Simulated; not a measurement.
A set of 12 reactions (redistribution), with CCSD(T)/CBS values in kJ/mol:

| reaction | ΔE |
| --- | --- |
| `C[Te][SiH](N)F` + `B/C=C/B` → `B[Te]C` + `B/C=C\[SiH](N)F` | -16.3 |
| `[CH3][Zn-]1[O]C(C(F)(F)F)=CC(C(F)(F)F)=[O+]1` + `OBF` → `[F][Zn-]1[O]C(C(F)(F)F)=CC(C(F)(F)F)=[O+]1` + `CBO` | 67.2 |
| `C[O][In]([NH2])[NH2]` + `[CH3][Mo](=[NH])(=[NH])[Cl]` → `C[O][In]([CH3])[NH2]` + `[NH]=[Mo](=[NH])([NH2])[Cl]` | -55.2 |
| `N[SiH]1[O][SnH2]1` + `[F][In]([SH])[SH]` → `F[SiH]1[O][SnH2]1` + `[NH2][In]([SH])[SH]` | -17.8 |
| `C#[C][SnH3]` + `CO[Si@@H](O)[Si@@H](O)Cl` → `C#[C][SnH2][Cl]` + `CO[SiH](O)[SiH2]O` | 19.4 |
| `[SiH3]B1CO1` + `BOC(C)=O` → `CC(=O)O[SiH3]` + `BB1CO1` | 25.4 |
| `O[BH][GeH3]` + `FBOC(F)(F)F` → `OBOBF` + `F[C](F)(F)[GeH3]` | -130.9 |
| `[NH2][Zn][O][SiH3]` + `BC(C)C` → `[BH2][Zn][NH2]` + `CC(C)O[SiH3]` | 141.8 |
| `[CH3][SnH2][SiH3]` + `[CH3][Al]([F])[CH2]F` → `F[CH2][SnH2][SiH3]` + `[CH3][Al]([CH3])[F]` | -4.7 |
| `C=CB(F)F` + `[BH2][AlH2]` → `F[B](F)[AlH2]` + `BC=C` | -2.8 |
| `O[SiH2]/C=C/[SeH]` + `C=NC[SiH3]` → `C=NC[SeH]` + `O[SiH2]/C=C/[SiH3]` | 4.5 |
| `C=[N][AlH][SiH3]` + `N[SiH](N)Cl` → `[NH2][AlH][SiH3]` + `C=N[SiH](N)Cl` | 0.9 |

Computed with an electronic-structure code on PBE0-D4/def2-TZVP structures; ΔE is electronic, products minus reactants. CCSD(T)/CBS is the MP2 limit (def2-TZVPP, def2-QZVPP) plus CCSD(T) − MP2 in def2-TZVPP, frozen cores. This one scheme is used for every species. Double bonds are as drawn, so ΔE can hold a change between cis and trans. Functionals use def2-TZVPP. B3LYP here is the variant with VWN-RPA as its local correlation; programs differ in this. Elements past krypton have def2 core potentials. For Ge, In, Mo, Se, Sn, Te outer-core shells are correlated without core-valence functions, which leaves a few kJ/mol of doubt a bond. Scalar relativity is left out up to krypton. Each species was taken in one conformer, which may not be the lowest.

Q: Give the mean, mean absolute and largest difference (level minus CCSD(T)/CBS, kJ/mol) for: PBE-D4, r2SCAN-D4, PBE, r2SCAN, PBE0, B3LYP, HF/def2-TZVPP, MP2/def2-TZVPP, CCSD/def2-TZVPP, MP2/def2-QZVPP, SCS-MP2/def2-QZVPP, HF/CBS(def2), MP2/CBS(def2), CCSD/CBS(def2). (An estimate is asked.)

A: the program gave:
| level | mean | mean absolute | largest |
| --- | --- | --- | --- |
| PBE-D4 | 0.7 | 7.2 | -20.2 |
| r2SCAN-D4 | 1.3 | 6.0 | -10.2 |
| PBE | 1.0 | 7.2 | -18.3 |
| r2SCAN | 1.3 | 5.9 | -9.7 |
| PBE0 | 2.1 | 5.4 | -10.1 |
| B3LYP | 0.4 | 5.4 | 10.3 |
| HF/def2-TZVPP | 1.5 | 5.7 | 18.6 |
| MP2/def2-TZVPP | 1.5 | 3.8 | 13.9 |
| CCSD/def2-TZVPP | 1.2 | 2.3 | 5.9 |
| MP2/def2-QZVPP | 0.8 | 3.4 | 10.4 |
| SCS-MP2/def2-QZVPP | 0.3 | 2.3 | 8.4 |
| HF/CBS(def2) | 0.9 | 6.8 | 19.1 |
| MP2/CBS(def2) | 0.6 | 3.4 | 10.0 |
| CCSD/CBS(def2) | 0.3 | 1.5 | 4.0 |

The largest T1 diagnostic in the set is 0.021, for `[CH3][Mo](=[NH])(=[NH])[Cl]` (customary mark 0.02).

CCSD(T)/CBS is a level of theory with its own doubt, and the functionals carry their triple-zeta basis error, so these figures describe this set and don't rank the functionals.

Wall times of runs on species here (5 to 19 atoms): PBE-D4/def2-TZVPP single point (48 runs), 0.7 to 8.1 s each on 2 to 11 threads, plus one NVIDIA H100 GPU for 5 of the runs; PBE0-D4/def2-TZVPP single point (48 runs), 0.65 to 8.5 s each on 2 to 11 threads, plus one NVIDIA H100 GPU for 5 of the runs; MP2/def2-QZVPP single point (40 runs), 4.3 to 57 s each on 2 to 4 threads, plus one NVIDIA H100 GPU for 4 of the runs; PBE0-D4/def2-TZVP relaxation (48 runs), 3.6 s to 3.9 min each on 2 to 11 threads, plus one NVIDIA H100 GPU for 6 of the runs; CCSD(T)/def2-TZVPP single point (44 runs), 2.7 s to 17 min each on 2 to 4 threads, plus one NVIDIA H100 GPU for 6 of the runs; PBE0-D4/def2-TZVP vibrational analysis (38 runs), 16 s to 5.3 min each on 2 to 11 threads, plus one NVIDIA H100 GPU for 2 of the runs. They ran on various AMD EPYC, Arm Neoverse and Intel Xeon processors (where recorded). Some hosts and some GPUs were shared with other jobs. The program was a development build.
